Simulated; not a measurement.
`O[SiH2][CH2][ZnH]` + H–F → `F[CH2][ZnH]` + `O[SiH3]`  (substitution at a C–Si bond)

Calculated with an electronic-structure code (gas phase, PBE0-D4/def2-TZVP geometries, no zero-point term in ΔE). CCSD(T)/CBS adds triple-zeta CCSD(T) − MP2 to the extrapolated MP2 energy (def2 sets, frozen cores). This one scheme is used for every species. Functionals use def2-TZVPP. Scalar relativity is left out up to krypton. Each species was taken in one conformer, which may not be the lowest.

`O[SiH2][CH2][ZnH]`:

Cartesian coordinates in Å:
```
O 1.285 0.658 -0.559
Si 0.453 0.432 0.878
C -1.007 -0.539 0.340
Zn -0.710 -0.713 -1.601
H 2.109 1.147 -0.563
H 1.346 -0.277 1.840
H 0.126 1.767 1.456
H -1.054 -1.528 0.802
H -1.953 -0.027 0.531
H -0.594 -0.919 -3.125
```

H–F:

Z-matrix (Å, degrees):
```
F
H 1 0.920
```

`F[CH2][ZnH]`:

Cartesian coordinates in Å:
```
F -0.424 -1.645 0.218
C 0.405 -0.514 0.246
Zn -0.603 1.042 -0.426
H 1.289 -0.741 -0.360
H 0.746 -0.385 1.278
H -1.413 2.242 -0.956
```

`O[SiH3]`:

Cartesian coordinates in Å:
```
O 0.653 0.250 1.074
Si -0.068 0.017 -0.389
H 0.235 -0.134 1.845
H -0.162 -1.430 -0.731
H 0.786 0.712 -1.379
H -1.444 0.584 -0.421
```

```
         level  ΔE (eV)
        PBE-D4     1.43
     r2SCAN-D4     1.48
       PBE0-D4     1.51
       ωB97X-V     1.39
        r2SCAN     1.46
 HF/def2-QZVPP     1.21
  HF/CBS(def2)     1.21
CCSD/CBS(def2)     1.55
```

What does CCSD(T)/CBS give? (An estimate is asked.)

Computed: +1.59 eV. The listed levels differ from it by -0.16, -0.11, -0.08, -0.20, -0.13, -0.38, -0.38, -0.04 eV.

Largest T1 diagnostic among the species: 0.014.

The D4 term adds +0.13 eV with B3LYP and +0.07 eV with PBE0; it sums over pairs of atoms, weighted by their polarisabilities, and B3LYP, whose exchange is more repulsive, gets the larger term. In def2-TZVPP, CCSD(T) changes the Hartree–Fock value by +0.33 eV (the triples alone add +0.04 eV) and MP2 by +0.47 eV.

B3LYP here is the variant with VWN-RPA as its local correlation; programs differ in this.

Wall times of runs on species here (2 to 10 atoms): CCSD(T)/def2-QZVPP single point, 0.75 s on 2 threads; PBE-D4/def2-TZVPP single point (4 runs), 0.2 to 3.5 s each on 2 to 4 threads; r2SCAN-D4/def2-TZVPP single point (4 runs), 0.5 to 6.5 s each on 2 to 4 threads; MP2/def2-QZVPP single point, 4.3 s on 2 threads; wB97X-V/def2-TZVPP single point (4 runs), 0.4 to 10 s each on 2 to 4 threads; PBE0-D4/def2-TZVP vibrational analysis (3 runs), 1.2 to 54 s each on 2 threads. They ran on Arm Neoverse V1 or Intel Xeon Platinum 8175M (where recorded). Some hosts were shared, so the times are rough. The program was a development build.
